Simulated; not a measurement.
Values are calculated unless marked as measured or tabulated.
All-electron atom: Mc in [Rn] 5f14 6d10 7s2 7p3 (a chosen configuration; the ground configuration is not known).

Code: a radial shooting solver on a logarithmic mesh with Libxc functionals. Model: Dirac Kohn-Sham, LDA (Slater exchange, Perdew-Wang correlation), spin-unpolarised, spherical densities, finite nucleus; open shells fill j = l - 1/2 first; Fermi nuclear charge, rms radius 6.1 fm (estimated from 0.836 A^(1/3) + 0.57 fm).

Energy parts (eV):
part                       energy
total                 -1386561.57
kinetic                2043011.18
electron-nucleus      -3899358.24
Hartree                 489328.50
exchange-correlation    -19543.01

Orbitals (lengths in bohr, moments of r in powers of bohr):
orbital  occ.  eigenvalue (eV)       <r>  small-component weight
1s1/2       2        -205744.0  0.009327                2.20e-01
2s1/2       2        -42368.03   0.03819                5.48e-02
2p1/2       2        -41437.36   0.02929                5.58e-02
2p3/2       4        -28803.39   0.04325                4.11e-02
3s1/2       2        -11425.61    0.1017                1.93e-02
3p1/2       2        -10938.00   0.09360                1.95e-02
3p3/2       4        -7869.222    0.1185                1.51e-02
3d3/2       4        -7072.071    0.1008                1.50e-02
3d5/2       6        -6566.343    0.1074                1.41e-02
4s1/2       2        -3308.774    0.2184                7.58e-03
4p1/2       2        -3062.773    0.2133                7.54e-03
4p3/2       4        -2180.441    0.2585                5.84e-03
4d3/2       4        -1790.538    0.2495                5.61e-03
4d5/2       6        -1652.461    0.2612                5.27e-03
4f5/2       6        -1141.471    0.2401                4.92e-03
4f7/2       8        -1100.471    0.2456                4.78e-03
5s1/2       2        -883.7715    0.4299                2.93e-03
5p1/2       2        -770.9515    0.4350                2.83e-03
5p3/2       4        -512.2161    0.5224                2.13e-03
5d3/2       4        -346.1791    0.5489                1.89e-03
5d5/2       6        -310.3112    0.5742                1.75e-03
5f5/2       6        -112.6377    0.6503                1.32e-03
5f7/2       8        -104.6847    0.6657                1.27e-03
6s1/2       2        -172.7785    0.8648                9.11e-04
6p1/2       2        -130.2260    0.9141                8.17e-04
6p3/2       4         -72.5136     1.137                5.43e-04
6d3/2       4         -22.7200     1.425                3.44e-04
6d5/2       6         -17.7921     1.531                2.98e-04
7s1/2       2         -16.8962     2.091                1.58e-04
7p1/2       2          -7.5994     2.560                1.02e-04
7p3/2       1          -2.7836     3.779                4.21e-05

The highest occupied level is 7p3/2 at -2.784 eV. Summed over all electrons, <r^2> = 91.51 bohr^2, which gives a Langevin (diamagnetic) susceptibility term of -72.5 x 10^-6 cm^3/mol. The density falls to 0.001 e/bohr^3 at r = 4.69 bohr. The electron density at the nucleus is 4.587e+07 e/bohr^3.

The calculation behind this took 0.31 s of wall time on one thread (processor not recorded).
